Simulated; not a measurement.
A set of 12 reactions (ligand exchange), with CCSD(T)/CBS values in kJ/mol:

| reaction | ΔE |
| --- | --- |
| `N[SiH2][GeH2][Cl]` + H₂Se → `[Cl][GeH2][SeH]` + `N[SiH3]` | -36.8 |
| `CCSBCl` + H–F → `CCSBF` + HCl | -32.7 |
| `C[O][W]([OH])([Cl])([Cl])([Cl])[O]C` + H–F → `C[O][W]([OH])([F])([Cl])([Cl])[O]C` + HCl | -9.5 |
| `[SiH3]O[SiH2][GeH3]` + `N[SiH](O)F` → `O[SiH](F)[NH][GeH3]` + `[SiH3]O[SiH3]` | 2.9 |
| `OB(O)[O][InH2]` + `CCO` → `CCOB(O)O` + `[OH][InH2]` | 27.2 |
| `[NH2][GaH][CH2][SiH3]` + HCl → `[SiH3][CH2][GaH][Cl]` + NH₃ | -79.2 |
| `C[SiH](F)SS` + `O[SiH](O)S` → `C[SiH](F)S[SiH](O)O` + `SS` | -15.0 |
| `CC[SiH2]CO` + HI → `CC[SiH2]I` + CH₃OH | -114.7 |
| `C[Si](F)([SiH3])Cl` + `OC[TeH]` → `[SiH3]OC[TeH]` + `C[SiH](F)Cl` | -91.7 |
| `[CH3][V](=[O])([OH])[Cl]` + HCl → `[O]=[V]([OH])([Cl])[Cl]` + CH₄ | -147.6 |
| `C[O][Mo](=[O])([OH])=[S]` + HCl → `C[O][Mo](=[O])(=[S])[Cl]` + H₂O | -46.8 |
| `N[Si]1(O)CO1` + H–F → `N[Si]1(F)CO1` + H₂O | -34.8 |

Program: an electronic-structure code. Geometries: PBE0-D4/def2-TZVP. ΔE: electronic, gas phase. CBS: MP2 limit from def2 TZ/QZ plus the TZ coupled-cluster correction, frozen cores. This one scheme is used for every species. DFT in def2-TZVPP. B3LYP here is the variant with VWN-RPA as its local correlation; programs differ in this. Elements past krypton have def2 core potentials. For Ga, Ge, I, In, Mo, Se, Te, V, W outer-core shells are correlated without core-valence functions, which leaves a few kJ/mol of doubt a bond. Scalar relativity is left out up to krypton. One conformer a species, not always the lowest. Close contacts that the SMILES don't draw, and that count in the energies: In···O 2.43 Å in `OB(O)[O][InH2]`.

Task: Give the mean, mean absolute and largest difference (level minus CCSD(T)/CBS, kJ/mol) for: PBE-D4, PBE0-D4, B3LYP-D4, ωB97M-V, B2PLYP, PBE, r2SCAN, HF/def2-TZVPP, MP2/def2-TZVPP, SCS-MP2/def2-TZVPP, CCSD/def2-TZVPP, CCSD(T)/def2-TZVPP, HF/CBS(def2), CCSD/CBS(def2). (Best estimate.)

Result: The calculation gave: 
| level | mean | mean absolute | largest |
| --- | --- | --- | --- |
| PBE-D4 | 2.9 | 9.0 | 27.1 |
| PBE0-D4 | 1.7 | 6.0 | 19.3 |
| B3LYP-D4 | -1.9 | 6.1 | -13.4 |
| ωB97M-V | -1.4 | 4.7 | -16.2 |
| B2PLYP | -5.4 | 6.7 | -28.9 |
| PBE | 1.6 | 10.5 | 27.4 |
| r2SCAN | -2.1 | 7.7 | -20.7 |
| HF/def2-TZVPP | -10.0 | 14.8 | -33.1 |
| MP2/def2-TZVPP | -5.9 | 9.1 | -43.3 |
| SCS-MP2/def2-TZVPP | -6.3 | 6.6 | -27.7 |
| CCSD/def2-TZVPP | -0.6 | 5.3 | -13.8 |
| CCSD(T)/def2-TZVPP | -0.5 | 3.1 | 8.4 |
| HF/CBS(def2) | -10.6 | 15.1 | -33.6 |
| CCSD/CBS(def2) | -0.1 | 3.1 | 14.3 |

The largest T1 diagnostic in the set is 0.032, for `[O]=[V]([OH])([Cl])[Cl]` (customary mark 0.02).

CCSD(T)/CBS is a level of theory with its own doubt, and the functionals carry their triple-zeta basis error, so these figures describe this set and don't rank the functionals.

Wall-clock times of runs on species here (2 to 16 atoms): PBE-D4/def2-TZVPP single point (41 runs), 0.2 to 10 s each on 2 to 4 threads, plus one NVIDIA H100 GPU for 4 of the runs; B3LYP-D4/def2-TZVPP single point (41 runs), 0.25 to 9 s each on 2 to 4 threads, plus one NVIDIA H100 GPU for 4 of the runs; PBE0-D4/def2-TZVP relaxation (41 runs), 0.65 s to 3.1 min each on 2 to 4 threads, plus one NVIDIA H100 GPU for 5 of the runs; PBE0-D4/def2-TZVP vibrational analysis (37 runs), 0.8 s to 3.6 min each on 2 to 4 threads, plus one NVIDIA H100 GPU for 3 of the runs. They ran on various AMD EPYC, Arm Neoverse and Intel Xeon processors (where recorded). Some hosts and some GPUs were shared, so the times are rough. The program was a development build.
